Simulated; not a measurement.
Spin states of W(O)2Cl2, started from a rough parent molecule geometry. Each multiplicity (1, 3) was relaxed separately from this start (or a copy with other small noise):

```xyz
5

W      0.1828    -0.0371     0.0453
O      1.3453    -0.6173    -0.9752
O      0.6176     0.2127     1.6093
Cl    -0.6515     1.8235    -0.7596
Cl    -1.4941    -1.3818     0.0801
```

Charge 0. Energies are electronic, without zero-point terms. Runs at multiplicity 5 are not shown (unconverged, doubtful or too high), so this orders the listed states alone. The multiplicity alone is fixed; the spatial state is the one that the search reached.

Problem. Which multiplicity is lowest with PBE0/def2-TZVP with def2 ECPs (unrestricted), and by how much?

Solution. Singlet < triplet. The singlet lies lowest; the triplet follows 81.9 kcal/mol above it.

| state | ΔE (kcal/mol) | <S²> | point group | bonding | Hessian |
|---|---|---|---|---|---|
| singlet | 0.0 | 0.00 | C2v | same bonds, tetrahedral | minimum |
| triplet | 81.9 | 2.01 | Cs | same bonds, four-coordinate with largest angles of 116° and 111° | minimum |

- singlet: distances W1–O2 1.692 Å, W1–O3 1.692 Å, W1–Cl4 2.255 Å, W1–Cl5 2.255 Å; angles at W1 107, 109, 109, 109, 109, 113°.
- triplet: distances W1–O2 1.890 Å, W1–O3 1.690 Å, W1–Cl4 2.270 Å, W1–Cl5 2.270 Å; angles at W1 96, 110, 110, 111, 111, 116°.

Spin–orbit coupling is left out, which matters for heavy atoms.
